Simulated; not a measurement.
A set of 12 reactions (ligand exchange), with CCSD(T)/CBS values in kJ/mol:

| reaction | ΔE |
| --- | --- |
| `[F][Al]([Cl])[GeH3]` + HBr → `[F][Al]([Cl])[Br]` + GeH₄ | -120.4 |
| `C[Si](F)(F)Cl` + `N=C=O` → `C[Si](F)(F)N=C=O` + HCl | -2.7 |
| `CO[SiH2]O[SiH3]` + `CO[SiH2]S` → `CO[SiH2]S[SiH2]OC` + `O[SiH3]` | 56.3 |
| `BN=CO` + `CN[SiH2]N` → `BN(C)[SiH2]N` + `N=CO` | -39.6 |
| `[OH][Al]1[CH2][CH]1[SiH3]` + `FC1NCO1` → `FC1OCN1[SiH3]` + `[OH][Al]1[CH2][CH2]1` | -19.9 |
| `[OH][Al]1[CH2][CH]1[SiH3]` + `[OH][GeH2][F]` → `[F][GeH2][O][SiH3]` + `[OH][Al]1[CH2][CH2]1` | -70.5 |
| `C=C(N)SBO` + H₂S → `OBS` + `C=C(N)S` | 22.2 |
| `C=C1[Se][SiH]1[SiH3]` + `N[SiH2][SiH2]Cl` → `[SiH3]N[SiH2][SiH2]Cl` + `C=C1[SiH2][Se]1` | -42.5 |
| `N[Si](F)(Cl)Br` + NH₃ → `N[Si](N)(F)Cl` + HBr | 16.2 |
| `CN([SiH3])B[SiH3]` + `NC(N)=O` → `NC(=O)N[SiH3]` + `CNB[SiH3]` | -24.9 |
| `[CH3][In]([SH])[SH]` + HCl → `[SH][In]([SH])[Cl]` + CH₄ | -131.2 |
| `[NH2][GeH2][CH]=S` + `C=N` → `C=[N][GeH2][NH2]` + `C=S` | -17.0 |

Gas-phase electronic energies from the program, PBE0-D4/def2-TZVP geometries. CCSD(T)/CBS is the MP2 limit (def2-TZVPP, def2-QZVPP) plus CCSD(T) − MP2 in def2-TZVPP, frozen cores. This one scheme is used for every species. DFT in def2-TZVPP. B3LYP here is the variant with VWN-RPA as its local correlation; programs differ in this. def2 core potentials past Kr. For Br, Ge, In, Se outer-core shells are correlated without core-valence functions, which leaves a few kJ/mol of doubt a bond. Scalar relativity is left out up to krypton. Each species was taken in one conformer, which may not be the lowest. Close contacts that the SMILES don't draw, and that count in the energies: H···Al 1.90 Å in `[OH][Al]1[CH2][CH]1[SiH3]`.

Give the mean, mean absolute and largest difference (level minus CCSD(T)/CBS, kJ/mol) for: PBE-D4, PBE0-D4, B3LYP-D4, ωB97X-V, B2PLYP, PBE, r2SCAN, PBE0, HF/def2-TZVPP, SCS-MP2/def2-TZVPP, CCSD/def2-TZVPP, MP2/def2-QZVPP, HF/CBS(def2), CCSD/CBS(def2). (Estimate.)

The calculation gave: 
```
             level   mean  mean absolute  largest
            PBE-D4    7.2            9.9     22.7
           PBE0-D4    4.2            6.7     16.5
          B3LYP-D4   -1.4            4.3     11.3
           ωB97X-V   -1.0            2.2     -4.2
            B2PLYP   -2.0            5.0    -10.7
               PBE    7.2           10.0     22.4
            r2SCAN    2.0            5.1     11.6
              PBE0    4.3            6.9     15.4
     HF/def2-TZVPP  -12.5           18.4    -45.3
SCS-MP2/def2-TZVPP   -3.3            4.4    -10.2
   CCSD/def2-TZVPP   -2.3            4.1     -9.5
    MP2/def2-QZVPP   -0.8            2.2     -7.6
      HF/CBS(def2)  -12.7           19.2    -46.9
    CCSD/CBS(def2)   -1.7            2.8     -7.1
```

The largest T1 diagnostic in the set is 0.018, for `N=C=O` (customary mark 0.02).

CCSD(T)/CBS is a level of theory with its own doubt, and the functionals carry their triple-zeta basis error, so these figures describe this set and don't rank the functionals.

Wall times of runs on species here (2 to 17 atoms): PBE-D4/def2-TZVPP single point (44 runs), 0.2 to 6 s each on 2 to 4 threads, plus one NVIDIA H100 GPU for one of the runs; B3LYP-D4/def2-TZVPP single point (44 runs), 0.25 to 14 s each on 2 to 4 threads, plus one NVIDIA H100 GPU for one of the runs; wB97X-V/def2-TZVPP single point (44 runs), 0.45 to 16 s each on 2 to 4 threads, plus one NVIDIA H100 GPU for one of the runs; MP2/def2-QZVPP single point (31 runs), 4.2 to 62 s each on 2 to 4 threads, plus one NVIDIA H100 GPU for one of the runs; PBE0-D4/def2-TZVP relaxation (44 runs), 0.6 s to 2.8 min each on 2 to 4 threads, plus one NVIDIA H100 GPU for 3 of the runs; CCSD(T)/def2-TZVPP single point (44 runs), 0.25 s to 10 min each on 2 to 4 threads, plus one NVIDIA H100 GPU for 5 of the runs. They ran on various AMD EPYC, Arm Neoverse and Intel Xeon processors (where recorded). Some hosts and some GPUs were shared, so the times are rough. The program was a development build.
